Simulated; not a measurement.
The numbers below are computed, except where a source is named.
Species: Ga2+. Configuration: [Ar] 3d10 4p1 (not the ground configuration).

Code: a radial shooting solver on a logarithmic mesh with Libxc functionals. Model: scalar-relativistic Kohn-Sham, PBE, spin-polarised, spherical densities, finite nucleus; open shells are filled with parallel spins first; Fermi nuclear charge, rms radius 3.9973 fm.

Energy parts (Ry):
part                       energy
total                 -3885.28857
kinetic                3951.37360
electron-nucleus      -9317.23836
Hartree                1630.49619
exchange-correlation   -149.92000

Orbitals (lengths in bohr, moments of r in powers of bohr; r(max) is where P^2 peaks; r(90%) holds 90 % of the orbital's charge):
orbital,occ.,eigenvalue (Ry),<r>,r(90%),r(max),<r^2>
1s up,1,-753.5141,0.04860,0.0869,0.03178,0.003178
1s down,1,-753.5111,0.04860,0.0868,0.03178,0.003178
2s up,1,-94.38015,0.2178,0.337,0.1824,0.05597
2s down,1,-94.38015,0.2178,0.337,0.1824,0.05597
2p up,3,-82.36806,0.1907,0.312,0.1464,0.04458
2p down,3,-82.36640,0.1907,0.312,0.1464,0.04458
3s up,1,-12.50493,0.6521,0.977,0.5647,0.4909
3s down,1,-12.50157,0.6518,0.976,0.5647,0.4905
3p up,3,-8.88459,0.6792,1.05,0.5671,0.5440
3p down,3,-8.87982,0.6786,1.05,0.5671,0.5429
3d up,5,-3.01597,0.7978,1.37,0.5338,0.8232
3d down,5,-3.00351,0.7916,1.35,0.5334,0.8074
4s up,0,-2.02814,2.060,3.04,1.774,4.825
4s down,0,-1.93764,2.038,3.01,1.760,4.722
4p up,1,-1.40560,2.476,3.70,2.112,7.007
4p down,0,-1.30235,2.441,3.64,2.090,6.811
4d up,0,-0.68031,3.890,5.81,3.360,17.30

The highest occupied level is 4p up at -19.124 eV. The configuration is held as typed, so some empty levels lie below it. The electron density at the nucleus is 2.853e+04 e/bohr^3 (large components only). The density falls to 0.001 e/bohr^3 at r = 3.61 bohr. Summed over all electrons, <r^2> = 19.79 bohr^2, which gives a Langevin (diamagnetic) susceptibility term of -15.7 x 10^-6 cm^3/mol.

The calculation behind this took 0.18 s of wall time on one thread (processor not recorded).
